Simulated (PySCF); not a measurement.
PySCF was given this input:
```python
from pyscf import gto, scf, dft, solvent

mol = gto.Mole()
mol.atom = '''
    B     0.630045    0.442828   -0.212780
    F     1.437949   -0.232662   -1.068675
    F     1.089444    0.479438    1.059535
    F     0.241042    1.651873   -0.690730
    C    -1.804345    0.177424    0.680243
    N    -0.793414   -0.472698   -0.155653
    C    -0.519827   -1.845054    0.274634
    H    -2.738066   -0.386531    0.675564
    H    -1.420732    0.242849    1.696925
    H    -1.979112    1.185966    0.312369
    H    -1.112473   -0.481069   -1.124337
    H    -1.428795   -2.447984    0.262139
    H    -0.113618   -1.815208    1.284182
    H     0.225586   -2.285340   -0.383802
'''
mol.basis = '6-31g'
mol.charge = 0
mol.spin = 0
mol.verbose = 4
mol.build()

mf = dft.RKS(mol)
mf.xc = 'm062x'
mf = mf.PCM()
mf.with_solvent.method = 'IEF-PCM'
mf.with_solvent.eps = 8.93
mf.kernel()
```

Task: Estimate the total energy that M062X/6-31G, IEF-PCM(dichloromethane) run with PySCF returns for this input.

Result: -459.501760 Ha

Task: Give the Mulliken (on the basis functions themselves) charges in atom order at the level M062X/6-31G, IEF-PCM(dichloromethane).

Result: B1 0.92, F2 -0.40, F3 -0.40, F4 -0.40, C5 -0.31, N6 -0.74, C7 -0.31, H8 0.20, H9 0.21, H10 0.21, H11 0.41, H12 0.20, H13 0.21, H14 0.21

Task: What is the computed nuclear repulsion energy (M062X/6-31G, IEF-PCM(dichloromethane))?

Result: 349.5231 Eh

Task: Give the number of basis functions at the level M062X/6-31G, IEF-PCM(dichloromethane).

Result: 77

Task: What is the computed dipole moment (M062X/6-31G, IEF-PCM(dichloromethane))?

Result: 7.42 D

Task: What HOMO-LUMO gap does M062X/6-31G, IEF-PCM(dichloromethane) give?

Result: 13.82 eV
